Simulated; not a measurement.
C$_{2}$H$_{7}$AlO (`CC[O][AlH2]`) at its PBE0-D4/def2-TZVP geometry, where that method's forces vanish. The species carries charge 0 and has multiplicity 1.

```xyz
11

C     0.1710   -0.0407   -1.6240
C    -0.6019    0.3559   -0.3863
O    -0.3624   -0.5419    0.6643
Al    0.3607   -0.3959    2.1812
H    -0.0864   -1.0587   -1.9236
H    -0.0587    0.6339   -2.4529
H     1.2475   -0.0010   -1.4390
H    -1.6766    0.3525   -0.6058
H    -0.3377    1.3830   -0.0954
H     0.9166    1.0204    2.6271
H     0.4279   -1.7073    3.0546
```

What forces (eV/Å) does PBE-D4/def2-TZVPP give on these atoms? (Estimate.)

The calculation gave: 
```
C1   0.013 -0.002 -0.044
C2  -0.030  0.181 -0.180
O3  -0.112 -0.395  0.029
Al4  0.160  0.033  0.322
H5  -0.046 -0.201 -0.070
H6  -0.039  0.126 -0.170
H7   0.212  0.008  0.030
H8  -0.238  0.007 -0.050
H9   0.046  0.235  0.054
H10  0.038  0.114  0.029
H11 -0.004 -0.104  0.049
```

Wall times of runs on this molecule (11 atoms): PBE-D4/def2-TZVPP single point, 3.7 s; PBE0-D4/def2-TZVPP single point, 3.9 s; PBE0-D4/def2-TZVP relaxation, 45 s; PBE0-D4/def2-TZVP vibrational analysis, 3.3 min. They ran on 2 threads (processor not recorded). The program was a development build.
